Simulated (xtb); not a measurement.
xtb input (GFN2-xTB):

```bash
xtb mol.xyz --gfn 2 --sp --chrg -1 --uhf 1
```
mol.xyz:
```
3

Cd    -0.56021656     0.41365500     0.58758061
I      0.03277774     1.82564133    -1.89380735
I      0.47458821    -2.20027227     1.36165888
```

Output:

```
-----------------------------------------------------------
     |                   =====================                   |
     |                           x T B                           |
     |                   =====================                   |
     |                         S. Grimme                         |
     |          Mulliken Center for Theoretical Chemistry        |
     |                    University of Bonn                     |
      -----------------------------------------------------------

   xtb is free software: you can redistribute it and/or modify it under
   the terms of the GNU Lesser General Public License as published by
   the Free Software Foundation, either version 3 of the License, or
   (at your option) any later version.

   xtb is distributed in the hope that it will be useful,
   but WITHOUT ANY WARRANTY; without even the implied warranty of
   MERCHANTABILITY or FITNESS FOR A PARTICULAR PURPOSE.  See the
   GNU Lesser General Public License for more details.

   Cite this work as:
   * C. Bannwarth, E. Caldeweyher, S. Ehlert, A. Hansen, P. Pracht,
     J. Seibert, S. Spicher, S. Grimme, WIREs Comput. Mol. Sci., 2020, 11,
     e01493. DOI: 10.1002/wcms.1493

   for GFN2-xTB:
   * C. Bannwarth, S. Ehlert and S. Grimme., J. Chem. Theory Comput., 2019,
     15, 1652-1671. DOI: 10.1021/acs.jctc.8b01176
   for GFN1-xTB:
   * S. Grimme, C. Bannwarth, P. Shushkov, J. Chem. Theory Comput., 2017,
     13, 1989-2009. DOI: 10.1021/acs.jctc.7b00118
   for GFN0-xTB:
   * P. Pracht, E. Caldeweyher, S. Ehlert, S. Grimme, ChemRxiv, 2019, preprint.
     DOI: 10.26434/chemrxiv.8326202.v1
   for GFN-FF:
   * S. Spicher and S. Grimme, Angew. Chem. Int. Ed., 2020, 59, 15665-15673.
     DOI: 10.1002/anie.202004239

   for ALPB and GBSA implicit solvation:
   * S. Ehlert, M. Stahn, S. Spicher, S. Grimme, J. Chem. Theory Comput.,
     2021, 17, 4250-4261. DOI: 10.1021/acs.jctc.1c00471

   for ddCOSMO and CPCM-X implicit solvation:
   * M. Stahn, S. Ehlert, S. Grimme, J. Phys. Chem. A,
     2023, XX, XXXX-XXXX. DOI: 10.1021/acs.jpca.3c04382

   for DFT-D4:
   * E. Caldeweyher, C. Bannwarth and S. Grimme, J. Chem. Phys., 2017,
     147, 034112. DOI: 10.1063/1.4993215
   * E. Caldeweyher, S. Ehlert, A. Hansen, H. Neugebauer, S. Spicher,
     C. Bannwarth and S. Grimme, J. Chem. Phys., 2019, 150, 154122.
     DOI: 10.1063/1.5090222
   * E. Caldeweyher, J.-M. Mewes, S. Ehlert and S. Grimme, Phys. Chem. Chem. Phys.
     2020, 22, 8499-8512. DOI: 10.1039/D0CP00502A

   for sTDA-xTB:
   * S. Grimme and C. Bannwarth, J. Chem. Phys., 2016, 145, 054103.
     DOI: 10.1063/1.4959605

   in the mass-spec context:
   * V. Asgeirsson, C. Bauer and S. Grimme, Chem. Sci., 2017, 8, 4879.
[...]
        13                          0.2541718               6.9164
        14                          0.2560985               6.9688
       ...                                ...                  ...
        22                          1.1048945              30.0657
      -------------------------------------------------------------
                  HL-Gap            0.2475437 Eh            6.7360 eV
             Fermi-level           -0.0839913 Eh           -2.2855 eV

 SCC (total)                   0 d,  0 h,  0 min,  0.005 sec
 SCC setup                      ...        0 min,  0.000 sec (  3.013%)
 Dispersion                     ...        0 min,  0.000 sec (  0.889%)
 classical contributions        ...        0 min,  0.000 sec (  0.571%)
 integral evaluation            ...        0 min,  0.001 sec ( 16.391%)
 iterations                     ...        0 min,  0.003 sec ( 55.827%)
 molecular gradient             ...        0 min,  0.001 sec ( 17.507%)
 printout                       ...        0 min,  0.000 sec (  4.090%)

         :::::::::::::::::::::::::::::::::::::::::::::::::::::
         ::                     SUMMARY                     ::
         :::::::::::::::::::::::::::::::::::::::::::::::::::::
         :: total energy              -8.534995971471 Eh    ::
         :: gradient norm              0.035557195555 Eh/a0 ::
         :: HOMO-LUMO gap              6.736008195778 eV    ::
         ::.................................................::
         :: SCC energy                -8.536973237136 Eh    ::
         :: -> isotropic ES            0.131343601406 Eh    ::
         :: -> anisotropic ES         -0.001205367910 Eh    ::
         :: -> anisotropic XC         -0.008402616711 Eh    ::
         :: -> dispersion             -0.002752995005 Eh    ::
         :: repulsion energy           0.001977265665 Eh    ::
         :: add. restraining           0.000000000000 Eh    ::
         :: total charge              -1.000000000000 e     ::
         :::::::::::::::::::::::::::::::::::::::::::::::::::::

           -------------------------------------------------
          |                Property Printout                |
           -------------------------------------------------

    * Orbital Energies and Occupations

         #    Occupation            Energy/Eh            Energy/eV
      -------------------------------------------------------------
         1        2.0000           -0.5310675             -14.4511
         2        2.0000           -0.5274840             -14.3536
         3        2.0000           -0.2782809              -7.5724
         4        2.0000           -0.2436879              -6.6311
         5        2.0000           -0.2395179              -6.5176
         6        2.0000           -0.2366294              -6.4390
         7        2.0000           -0.2303354              -6.2677
         8        2.0000           -0.2294140              -6.2427
         9        1.0000           -0.1180317              -3.2118 (HOMO)
        10                          0.1295121               3.5242 (LUMO)
        11                          0.2338006               6.3620
        12                          0.2520795               6.8594
Note: The following floating-point exceptions are signalling: IEEE_DENORMAL
normal termination of xtb
        13                          0.2541718               6.9164
        14                          0.2560985               6.9688
        15                          0.2587227               7.0402
        16                          0.2589438               7.0462
        17                          0.2594990               7.0613
        18                          0.2596557               7.0656
        19                          0.2777950               7.5592
        20                          0.2978406               8.1047
       ...                                ...                  ...
        22                          1.1048945              30.0657
      -------------------------------------------------------------
                  HL-Gap            0.2475437 Eh            6.7360 eV
             Fermi-level           -0.0839913 Eh           -2.2855 eV

     #   Z          covCN         q      C6AA      α(0)
     1  48 Cd       1.579     0.109   200.971    27.211
     2  53 I        0.790    -0.555   414.880    35.163
     3  53 I        0.790    -0.555   414.880    35.163

 Mol. C6AA /au·bohr⁶  :       3010.397694
 Mol. C8AA /au·bohr⁸  :     277783.647903
 Mol. α(0) /au        :         97.537474

Wiberg/Mayer (AO) data.
largest (>0.10) Wiberg bond orders for each atom

 ---------------------------------------------------------------------------
     #   Z sym  total        # sym  WBO       # sym  WBO       # sym  WBO
 ---------------------------------------------------------------------------
     1  48 Cd   1.416 --     2 I    0.708     3 I    0.708
     2  53 I    0.769 --     1 Cd   0.708
     3  53 I    0.769 --     1 Cd   0.708
 ---------------------------------------------------------------------------

Topologies differ in total number of bonds
Writing topology from bond orders to xtbtopo.mol

molecular dipole:
                 x           y           z       tot (Debye)
 q only:       -0.647       0.478       0.679
   full:       -1.036       0.765       1.087       4.284
molecular quadrupole (traceless):
                xx          xy          yy          xz          yz          zz
 q only:       13.054       2.789     -10.638      -1.928      19.312      -2.416
  q+dip:       21.152       4.916     -17.111      -2.586      30.978      -4.040
   full:       22.023       5.723     -17.626      -1.876      31.779      -4.397

           -------------------------------------------------
          | TOTAL ENERGY               -8.534995971471 Eh   |
          | GRADIENT NORM               0.035557195555 Eh/α |
          | HOMO-LUMO GAP               6.736008195778 eV   |
           -------------------------------------------------

------------------------------------------------------------------------
------------------------------------------------------------------------
 total:
 SCF:
```
